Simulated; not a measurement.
**What each rung costs, and what it gives**

Saddle point of CH9NOSi, singlet (SiNH₅O ([NH2][SiH2][OH]) + CH₄ → CH₇NSi ([CH3][SiH2][NH2]) + H₂O; bonds formed: Si1–C7, O2–H6; bonds broken: Si1–O2, H6–C7), PBE0-D4/def2-TZVP structure:

```xyz
13
angstrom
Si -0.1206 -0.7075 -0.0037
O -1.3444 0.6597 0.5046
H 1.1451 -1.3198 -0.5347
H -1.1952 -1.4118 -0.7454
N 0.2319 -1.0213 1.6494
H -0.5682 1.0169 -0.3761
C 0.4493 0.9416 -1.3048
H -1.0898 1.0882 1.3294
H 0.9861 -1.6472 1.8765
H -0.4396 -0.9427 2.3949
H 0.0291 1.9133 -1.6065
H 1.4764 1.1144 -0.9848
H 0.4398 0.3160 -2.1987
```

Barriers are electronic and count from the start structure reached by relaxing down the imaginary mode.

Computed with an electronic-structure code (basis: as named in each row); correlated methods freeze the cores. B3LYP uses VWN-RPA correlation. Extrapolation: Hartree–Fock as exp(−7.88 √X), correlation as X^−2.97.

Times are rough, for one single point on 4 threads of a shared host (Arm Neoverse V1).

The estimate by CCSD(T) at an estimated basis limit (MP2 extrapolated from triple and quadruple zeta, plus CCSD(T) − MP2 in triple zeta) is 2.968 eV.

```csv
method,basis,time (s),barrier (eV),method less estimate
HF,STO-3G,under 1,4.445,1.477
PBE-D4,STO-3G,under 1,2.250,-0.718
SPW92,def2-SVP,under 1,1.945,-1.023
B3LYP-D4,6-31G,under 1,2.828,-0.140
PBE-D4,def2-SVP,under 1,2.367,-0.601
PBE0-D4,def2-SVP,under 1,2.595,-0.373
SPW92,def2-TZVPP,2,2.108,-0.860
PBE-D4,def2-TZVPP,3,2.523,-0.445
BLYP-D4,def2-TZVPP,3,2.839,-0.129
B3LYP-D4,def2-TZVPP,3,2.978,0.010
PBE0-D4,def2-TZVPP,3,2.725,-0.243
BHLYP-D4,def2-TZVPP,3,3.226,0.258
CAM-B3LYP-D4,def2-TZVPP,4,3.015,0.047
wB97M-V,def2-SVP,4,2.717,-0.251
r2SCAN-D4,def2-TZVPP,4,2.717,-0.251
CCSD(T),def2-SVP,5,3.026,0.058
r2SCAN0-D4,def2-TZVPP,5,2.847,-0.121
B2PLYP,def2-TZVPP,6,3.034,0.066
RPA on PBE,def2-TZVPP,6,2.958,-0.010
PBE-QIDH,def2-TZVPP,6,2.876,-0.092
wB97X-V,def2-TZVPP,8,2.942,-0.026
wB97M-V,def2-TZVPP,9,2.878,-0.090
B97M-V,def2-TZVPP,10,2.933,-0.035
MP2,def2-QZVPP,25,2.896,-0.072
CCSD(T),def2-TZVPP,160,2.968,0.000
```

All methods are single points on the PBE0-D4 structures.

No T1 diagnostic of these runs exceeds 0.011.

Labels in which every atom is bracketed show which atoms are joined, not bond orders.
